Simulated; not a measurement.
Values are calculated unless marked as measured or tabulated.
Species: the californium ion Cf15+. Configuration: [Hg] 5f3.

Code: a radial shooting solver on a logarithmic mesh with Libxc functionals. Model: scalar-relativistic Kohn-Sham, LB94 model potential, spin-polarised, spherical densities, finite nucleus; open shells are filled with parallel spins first (spin-orbit coupling, left out, can overturn this in heavy ions); Fermi nuclear charge, rms radius 5.84 fm (estimated from 0.836 A^(1/3) + 0.57 fm).

Energy parts (eV):
part                   energy
kinetic            1083431.61
electron-nucleus  -2268955.66
Hartree             305745.02
(The LB94 potential has no energy functional, so no total or exchange-correlation energy is given.)

Orbitals (lengths in bohr, moments of r in powers of bohr; <r^-3> diverges for s and p1/2):
orbital  occ.  eigenvalue (eV)  <r^-3>      <r^2>
1s up       1        -136192.2       -  0.0002173
1s down     1        -136192.2       -  0.0002173
2s up       1        -26367.15       -   0.003217
2s down     1        -26367.18       -   0.003217
2p up       3        -21451.25   62820   0.002981
2p down     3        -21451.28   62820   0.002981
3s up       1        -7020.474       -    0.02063
3s down     1        -7020.303       -    0.02063
3p up       3        -5676.109   15620    0.02269
3p down     3        -5675.885   15620    0.02269
3d up       5        -4618.363    1632    0.01901
3d down     5        -4618.218    1632    0.01900
4s up       1        -2071.647       -    0.09403
4s down     1        -2071.167       -    0.09407
4p up       3        -1634.530    4230     0.1115
4p down     3        -1634.222    4227     0.1116
4d up       5        -1232.189   409.5     0.1204
4d down     5        -1231.927   409.0     0.1205
4f up       7        -820.5984   94.64     0.1143
4f down     7        -820.2284   94.56     0.1144
5s up       1        -693.5440       -     0.3791
5s down     1        -693.4740       -     0.3784
5p up       3        -550.6105    1124     0.4809
5p down     3        -550.1876    1129     0.4796
5d up       5        -410.3956   94.73     0.6192
5d down     5        -409.6104   95.39     0.6168
5f up       3        -274.9880   15.99     0.8964
5f down     0        -273.8152   16.17     0.8916
6s up       1        -312.7990       -      1.381
6s down     1        -311.2322       -      1.380
6p up       0        -264.0652   339.7      1.753
6p down     0        -262.5325   338.8      1.756
7s up       0        -181.8009       -      3.796
7s down     0        -180.9623       -      3.818

The highest occupied level is 5f up at -274.99 eV. Summed over all electrons, <r^2> = 19.32 bohr^2, which gives a Langevin (diamagnetic) susceptibility term of -15.3 x 10^-6 cm^3/mol. The spin density at the nucleus is -29.43 e/bohr^3 (1s 0.01, 2s 0.91, 3s -16.49, 4s 28.53, 5s -39.74, 6s -2.65). The density falls to 0.001 e/bohr^3 at r = 2.17 bohr. For comparison, the ionisation energy in NIST's Atomic Spectra Database is 286 eV (theoretical). In exact Kohn-Sham theory the highest level is minus the ionisation energy, but local and semilocal functionals leave it too shallow, through self-interaction and a potential that decays too fast; potentials with the right tail come closer.

Cost: the run behind this took 0.39 s (wall time) on one thread (processor not recorded).
